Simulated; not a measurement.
Ionisation ladder of lutetium, from Lu LXII to Lu LXXI. Each ion is in the ground configuration listed by NIST, and IE = E(next ion) - E(this ion), with E = 0 for the bare nucleus. All-electron calculation, scalar-relativistic Kohn-Sham, PBE, spin-polarised, spherical densities, finite nucleus; open shells are filled with parallel spins first (spin-orbit coupling, left out, can overturn this in heavy ions); Fermi nuclear charge, rms radius 5.37 fm. Program: a radial shooting solver on a logarithmic mesh with Libxc functionals.

\begin{tabular}{lrrrrrrrrr}
species & configuration & E (hartree) & IE, Delta-SCF (eV) & -e(HOMO) (eV) & HOMO & <r> HOMO (bohr) & IE, NIST (eV) & kind & error (eV) \\ \hline
Lu LXII & [Ne] & -10090.8645 & 14581.2 & 14430.1 & 2p & 0.0715 & 14228 & theory & +353.2 \\
Lu LXIII & [He] 2s2 2p5 & -9555.0156 & 14894.5 & 14744.4 & 2p down & 0.0710 & 14542 & theory & +352.5 \\
Lu LXIV & [He] 2s2 2p4 & -9007.6523 & 15202.6 & 15055.5 & 2p down & 0.0706 & 14890 & theory & +312.6 \\
Lu LXV & [He] 2s2 2p3 & -8448.9679 & 15619.5 & 15462.3 & 2p up & 0.0700 & 15211 & theory & +408.5 \\
Lu LXVI & [He] 2s2 2p2 & -7874.9633 & 15942.4 & 15786.3 & 2p up & 0.0696 & 16730 & theory & -787.6 \\
Lu LXVII & [He] 2s2 2p1 & -7289.0898 & 16259.8 & 16106.9 & 2p up & 0.0692 & 17120 & theory & -860.2 \\
Lu LXVIII & [He] 2s2 & -6691.5515 & 17650.8 & 17529.9 & 2s & 0.0783 & 17610 & theory & +40.8 \\
Lu LXIX & [He] 2s1 & -6042.8962 & 17967.7 & 17844.6 & 2s up & 0.0780 & 17928.1 & theory & +39.6 \\
Lu LXX & [He] & -5382.5969 & 72561 & 72071 & 1s & 0.0192 & 72322.9 & theory & +237.8 \\
Lu LXXI & 1s1 & -2716.0413 & 73907 & 73413 & 1s up & 0.0191 & 73804.4 & theory & +102.9 \\
\end{tabular}

Reference values: NIST Atomic Spectra Database (exp. = measured, semi-emp. = semi-empirical, theory = theoretical value adopted there). The ionisation energy per charge of the ion left behind rises most, in proportion, at Lu LXX ([He]), from 260.40 to 1036.6 eV. Open shells are spherical and high-spin; term and fine-structure splittings are not resolved. Spin-orbit splitting is averaged out at the scalar-relativistic level.

Cost: 10 timed runs behind this took 0.05 to 5.3 s of wall time each (median 0.09 s), on one thread (processor not recorded).
